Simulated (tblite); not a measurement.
C7H7F2 (doublet state).
Geometry (GFN2-xTB, Å), atoms numbered from 1 in this order:
```xyz
16
C7H7F2 angstrom
C      1.3099    1.6846   -0.2416
C      0.5646    0.5445   -0.2105
C      0.0852    0.0566    1.0273
C     -0.7730   -1.0272    1.2730
C     -1.1828   -1.4406    2.4952
F     -1.2485   -1.7214    0.2114
C      0.2955   -0.1803   -1.4583
C     -0.0003    0.4314   -2.5928
F     -0.2139   -0.2508   -3.7279
H      1.5262    2.2338    0.6577
H      1.7175    2.0639   -1.1602
H      0.3892    0.5974    1.9112
H     -1.8493   -2.2767    2.5941
H     -0.8510   -0.9437    3.3853
H      0.3386   -1.2586   -1.4388
H     -0.1155    1.4962   -2.7365
```

Calculated harmonic vibrations of the isolated species, GFN2-xTB (tblite), most abundant isotopes, no scaling. The method is semi-empirical: single wavenumbers can be off by several per cent or more. One conformer, not necessarily the lowest. Open shells enter through the occupations alone, without spin polarisation, and single modes of such species can be off by tens of per cent.

Harmonic wavenumbers (cm⁻¹): 51.1, 60.2, 144.9, 165.1, 212.5, 228.2, 311.5, 361.4, 424.3, 501.5, 525.8, 582.3, 596.1, 614.9, 642.7, 751.6, 778.4, 792.4, 819.5, 861.5, 919.5, 975.6, 985.0, 1007.6, 1103.7, 1203.0, 1246.2, 1264.1, 1311.7, 1359.4, 1383.3, 1412.8, 1487.4, 1551.6, 1698.8, 3076.5, 3090.8, 3105.0, 3119.0, 3143.3, 3158.7, 3187.8.

A = 2669, B = 951.5, C = 710.5 MHz; mass 129.052 u (most abundant isotopes); point group C1, symmetry number 1; spin multiplicity 2.

Question: Zero-point energy?

Answer: ½Σν̃ = 25108 cm⁻¹ = 71.79 kcal/mol.

Question: Entropy at 298.15 K, 1 bar (ideal gas, RRHO, classical rotation)?

Answer: Translation 40.50, rotation 29.57, vibration 26.46, spin (R ln 2) 1.38: S = 97.9 cal/(mol K).

Question: And Cp and H(298.15 K) − H(0)?

Answer: Cp = 36.80 cal/(mol K), of which vibrations give 28.86 (their classical limit is 42 R = 83.5); H(298.15 K) − H(0) = 6.60 kcal/mol without the zero-point energy, 4.23 from vibrations.

Question: Which modes carry the vibrational entropy at 298.15 K?

Answer: 51.1 cm⁻¹: 4.77; 60.2 cm⁻¹: 4.45; 144.9 cm⁻¹: 2.74; 165.1 cm⁻¹: 2.49; 212.5 cm⁻¹: 2.02; 228.2 cm⁻¹: 1.89 cal/(mol K); the other 36 give 8.09 together.

Question: What must be added to the electronic energy to get the Gibbs energy at 298.15 K and 1 bar?

Answer: ZPE + [H(298.15 K) − H(0)] − T·S = 71.79 + 6.60 − 29.19 = 49.20 kcal/mol.

Hindered rotation and anharmonicity are outside this model. Other conformers, if any are populated, would add a mixing term that is left out. The structure is chiral; the term R ln 2 for an equal mix with its mirror image is left out.

The GFN2-xTB harmonic vibrations run behind this (16 atoms in its input) took 0.43 s (wall time) on one thread of Arm Neoverse V2. The host was shared, so the time is rough.
